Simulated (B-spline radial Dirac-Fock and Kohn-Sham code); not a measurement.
Magnetic form factor of the 4d shell of Fm⁵⁹⁺

System: Fm⁵⁹⁺, [Kr] 4d5.

The run's input, task.json:

```json
{"items": [{
  "Z": 100,
  "q": 59,
  "cfg": [[1, 0, 2], [2, 0, 2], [2, 1, 6], [3, 0, 2], [3, 1, 6], [3, 2, 10], [4, 0, 2], [4, 1, 6], [4, 2, 5]],
  "A": 257,
  "rrms": 5.8852,
  "do": ["scatter"],
  "s": [0.0, 0.05, 0.06, 0.08, 0.1, 0.12, 0.15, 0.19, 0.24, 0.3, 0.38, 0.48, 0.6, 0.76, 0.95, 1.2, 1.51, 1.89, 2.38, 3.0, 3.77, 4.74, 5.97],
  "pz": [0, 0.1, 0.2, 0.3, 0.4, 0.5, 0.6, 0.8, 1.0, 1.2, 1.4, 1.6, 1.8, 2.0, 2.5, 3.0, 4.0, 5.0, 7.0, 10.0, 15.0, 20.0, 30.0, 40.0, 60.0, 100.0],
  "hv_scatter": [2000, 5000, 8047.8, 10000, 20000, 30000, 50000, 100000]
}]}
```

Run with: `python xray_run.py task.json out`

The computed values come from an atomic code on a B-spline grid: Dirac-Fock densities. ⟨j_K⟩ is the integral of the 4d radial density with the spherical Bessel function j_K(4πsr), s = sin θ/λ.

```csv
s (Å⁻¹),⟨j0⟩,⟨j2⟩,⟨j4⟩
0,1.0000,0.0000,0.0000
0.05,0.9984,0.0006,0.0000
0.06,0.9977,0.0009,0.0000
0.08,0.9959,0.0016,0.0000
0.1,0.9936,0.0025,0.0000
0.12,0.9908,0.0037,0.0000
0.15,0.9857,0.0057,0.0000
0.19,0.9772,0.0091,0.0000
0.24,0.9638,0.0144,0.0001
0.3,0.9439,0.0222,0.0002
0.38,0.9114,0.0348,0.0005
0.48,0.8619,0.0537,0.0011
0.6,0.7918,0.0797,0.0026
0.76,0.6850,0.1172,0.0063
0.95,0.5485,0.1610,0.0137
1.2,0.3726,0.2074,0.0294
1.51,0.1909,0.2349,0.0565
```

Radial moments of the shell: ⟨r²⟩ = 0.08668, ⟨r⁴⟩ = 0.01096, ⟨r⁶⟩ = 0.001807 in powers of bohr.
